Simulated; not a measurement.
Isomers of C6H14, B3LYP-D3(BJ)/def2-TZVP minima; one conformer of each, the lowest of an xTB search, which can miss the lowest at this level.

A: CCC(C)CC

B: CCC(C)(C)C

C: CCCC(C)C

D: C(C(C)C)(C)C

E: CCCCCC

Programs: an electronic-structure code. Each number belongs to the level named beside it.

**Question.** Put the candidates in order of electronic energy, lowest first, for r2SCAN/def2-TZVPP.

**Answer.** B (0.00 kcal/mol), C (1.07 kcal/mol), D (1.43 kcal/mol), E (1.60 kcal/mol), A (1.86 kcal/mol)
